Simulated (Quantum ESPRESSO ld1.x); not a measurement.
All-electron atom: Lr3+ in [Rn] 5f14.

All-electron calculation, scalar-relativistic Kohn-Sham, BLYP, spin-unpolarised, spherical densities, point nucleus. Program: ld1.x of Quantum ESPRESSO 7.5.

Energy parts (Ry):
part                       energy
total                  -75098.421
kinetic                 94106.867
electron-nucleus      -195286.804
Hartree                 27248.607
exchange-correlation    -1167.092

Orbitals (lengths in bohr, moments of r in powers of bohr):
orbital  occ.  eigenvalue (Ry)      <r>   <1/r>
1s          2         -11347.4  0.01138   154.8
2s          2         -2221.75  0.04775   36.47
2p          6         -1753.33  0.04633   27.99
3s          2         -581.631   0.1238   13.22
3p          6         -455.038   0.1312   10.90
3d         10         -365.501   0.1201   9.952
4s          2         -158.870   0.2653   5.788
4p          6         -117.817   0.2917   4.888
4d         10         -83.6937   0.3013   4.401
4f         14         -49.8552   0.2897   4.059
5s          2         -38.6247   0.5341   2.696
5p          6         -25.3542   0.6103   2.260
5d         10         -13.4976   0.7020   1.903
6s          2         -7.11492    1.168   1.143
6p          6         -4.05932    1.488  0.8676
5f         14         -2.74436   0.9834   1.351

The highest occupied level is 5f at -37.339 eV. The density falls to 0.001 e/bohr^3 at r = 3.23 bohr. Summed over all electrons, <r^2> = 46.62 bohr^2, which gives a Langevin (diamagnetic) susceptibility term of -36.9 x 10^-6 cm^3/mol. For comparison, the ionisation energy in NIST's Atomic Spectra Database is 43.6 eV (semi-empirical). In exact Kohn-Sham theory the highest level is minus the ionisation energy, but local and semilocal functionals leave it too shallow, through self-interaction and a potential that decays too fast; potentials with the right tail come closer.

Beside tabulated values, note that scalar-relativistic runs lack spin-orbit coupling.

The run behind this took 0.82 s of wall time on one thread of Intel Xeon at 2.6 GHz. The host was shared with other jobs.
